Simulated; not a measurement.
Values are calculated unless marked as measured or tabulated.
All-electron atom: neutral einsteinium in [Rn] 5f11 7s2. Code: a radial shooting solver on a logarithmic mesh with Libxc functionals. Model: scalar-relativistic Kohn-Sham, PBE, spin-unpolarised, spherical densities, point nucleus; hard spherical wall at 6 bohr.

Normalised radial functions P(r) = r R(r), r in bohr:

```
   r/bohr * 5p, o 5d, + 7s (the largest magnitude, 1.49, reaches the edge; | marks zero, & curves that meet)
 0.001245                             &+
 0.001674                             &+
 0.002251                             &+
 0.003027                             o&
 0.004069                             o&
 0.005515                             o+*
 0.007415                             o+ *
 0.009969                             &   *
   0.0134                             +o    *
  0.01802                            +|o     *
  0.02442                            +| o     *
  0.03284                            +|   o   *
  0.04415                            +|   * o
  0.05935                           * +        o
  0.08044                    *        | +       o
   0.1081                  *          | +    o
   0.1454                          * o+
   0.1955                  o        + |          *
   0.2628               o           + |              *
   0.3562                          o  |*+
   0.4789         *                   |   +         o
   0.6439  *                          +                       o
   0.8657           *            +    |                    o
    1.164                      * +    |          o
    1.577                            *|+  o
    2.121                             *o      +
    2.851                             &           +
    3.833                             &          +
    5.154                             &   +
```

5p: eigenvalue -270.22 eV, 3 radial nodes at r = 0.0541, 0.154, 0.362 bohr, <r> = 0.655 bohr, 90 % of the charge inside 0.930 bohr. 5d: eigenvalue -129.58 eV, 2 radial nodes at r = 0.141, 0.379 bohr, <r> = 0.758 bohr, 90 % of the charge inside 1.10 bohr. 7s: eigenvalue -1.764 eV, 6 radial nodes at r = 0.0133, 0.0560, 0.144, 0.314, 0.657, 1.53 bohr, <r> = 3.25 bohr, 90 % of the charge inside 4.47 bohr.

Time and hardware: the calculation behind this took 0.17 s (wall time) on one thread (processor not recorded).
